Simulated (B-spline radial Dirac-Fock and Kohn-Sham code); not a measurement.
## Electron momentum distribution of Fr²⁵⁺: Compton profiles

System: the Fr²⁵⁺ ion in the configuration [Kr] 4d10 4f14 5s2.

Model: the impulse approximation on Dirac-Fock orbitals of the configuration average with a finite nucleus. Program: a radial B-spline solver. pz is in atomic units of momentum; subshell profiles are per electron, for a selection of subshells; open shells are spread over both j values by their weights.

```
 pz   J total   J 4p1/2   J 4d5/2   J 5s1/2
  0     3.363    0.0790    0.0650     0.229
0.3     3.349    0.0790    0.0650     0.223
0.4     3.338    0.0790    0.0650     0.218
0.5     3.324    0.0790    0.0650     0.212
0.6     3.307    0.0790    0.0650     0.205
0.8     3.267    0.0790    0.0650     0.189
  1     3.220    0.0789    0.0650     0.169
1.2     3.167    0.0787    0.0650     0.149
1.4     3.112    0.0785    0.0650     0.128
1.6     3.057    0.0781    0.0649     0.108
1.8     3.002    0.0776    0.0649    0.0892
  2     2.951    0.0769    0.0648    0.0732
2.5     2.834    0.0744    0.0644    0.0453
  3     2.733    0.0705    0.0635    0.0329
  4     2.524    0.0589    0.0595    0.0297
  5     2.255    0.0443    0.0518    0.0251
  7     1.645    0.0188    0.0306   0.00768
 10    0.9875   0.00595   0.00856   0.00389
 15    0.4893   0.00475   0.00253   0.00118
 20    0.2767   0.00190   0.00225  0.000373
 30    0.1099  0.000322  0.000711  0.000217
 40   0.05218  0.000292  0.000165  4.53e-05
 60   0.01702  0.000113  1.11e-05  1.13e-05
100  0.003878  1.28e-05    < 1e-6  5.75e-06
```

J(0) = 3.363. The 5s1/2 subshell gives the largest part, 14 %.

Mean momentum ⟨p⟩ by subshell (a.u.): 1s1/2 100, 2s1/2 35.7, 2p1/2 46.6, 2p3/2 38.7, 3s1/2 17.9, 3p1/2 21.3, 3p3/2 18.9, 3d3/2 22.8, 3d5/2 22.0, 4s1/2 9.53, 4p1/2 10.7, 4p3/2 9.76, 4d3/2 11.0, 4d5/2 10.7, 4f5/2 11.6, 4f7/2 11.5, 5s1/2 5.31.

Values without a named source are computed, but for edge energies of neutral atoms, which are taken from tables.
